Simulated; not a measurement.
Consider the cleavage of the Si–Al bond: `[AlH2][SiH2]P` + `CCO` → `CCO[SiH2]P` + `[AlH3]`.

Isolated molecules relaxed with PBE0-D4/def2-TZVP; ΔE leaves out vibrations. CBS: MP2 limit from def2 TZ/QZ plus the TZ coupled-cluster correction, frozen cores. This one scheme is used for every species. Each species was taken in one conformer, which may not be the lowest.

`[AlH2][SiH2]P`:

Z-matrix (Å, degrees):
```
Si
P 1 2.268
Al 1 2.455 2 109.4
H 1 1.494 2 105.2 3 -117.5
H 1 1.491 2 112.2 3 126.6
H 2 1.421 1 95.3 3 -162.8
H 2 1.422 1 94.4 3 -69.1
H 3 1.589 1 121.4 2 128.5
H 3 1.588 1 119.3 2 -51.0
```

`CCO`:

```xyz
9

C    -0.492   -0.727   -0.252
C     0.058    0.490    0.460
O     1.404    0.760    0.126
H    -1.517   -0.934    0.068
H     0.121   -1.606   -0.041
H    -0.509   -0.575   -1.336
H     0.052    0.331    1.541
H    -0.576    1.365    0.259
H     1.457    0.895   -0.824
```

`CCO[SiH2]P`:

```xyz
14

C    -0.905   -1.902   -0.959
C    -0.735   -1.012    0.246
O     0.093    0.086   -0.098
Si    0.478    1.272    0.973
P     1.815    2.799    0.027
H     0.063   -2.274   -1.299
H    -1.368   -1.350   -1.780
H    -1.540   -2.757   -0.714
H    -1.712   -0.647    0.591
H    -0.283   -1.574    1.074
H     1.177    0.695    2.156
H    -0.757    1.954    1.456
H     1.006    2.896   -1.137
H     2.669    1.813   -0.535
```

`[AlH3]`:

```xyz
4

Al    0.000    0.000    0.000
H    -0.322   -0.734    1.369
H     0.890   -0.722   -1.097
H    -0.568    1.455   -0.272
```

```
        species  CCSD/CBS(def2) energy (Eh)
`[AlH2][SiH2]P`                  -875.59507
          `CCO`                  -154.86045
   `CCO[SiH2]P`                  -786.70869
       `[AlH3]`                  -243.77889
```

Question: Work out ΔE.

Answer: ΔE = (-786.70869) + (-243.77889) − (-875.59507) − (-154.86045) = -0.03206 Eh = -20.1 kcal/mol. CCSD(T)/CBS gives -19.6 kcal/mol.

Largest T1 diagnostic among the species: 0.014.

In def2-TZVPP, CCSD(T) changes the Hartree–Fock value by +4.6 kcal/mol (the triples alone add +0.5 kcal/mol) and MP2 changes it by +2.4 kcal/mol. From PBE to PBE0 (25 % exact exchange), in def2-TZVPP and without D4, ΔE moves by −1.4 kcal/mol.

Wall times of runs on species here (4 to 14 atoms): PBE0-D4/def2-TZVPP single point (4 runs), 0.35 to 2.9 s each on 2 to 4 threads; PBE0-D4/def2-TZVP relaxation (4 runs), 1.1 to 23 s each on 2 to 4 threads; CCSD(T)/def2-TZVPP single point (4 runs), 0.85 s to 6.5 min each on 2 to 4 threads; PBE0-D4/def2-TZVP vibrational analysis (3 runs), 6 to 72 s each on 2 threads. They ran on Intel Xeon Platinum 8488C or Intel Xeon Platinum 8581C (where recorded). Some hosts were shared with other jobs. The program was a development build.
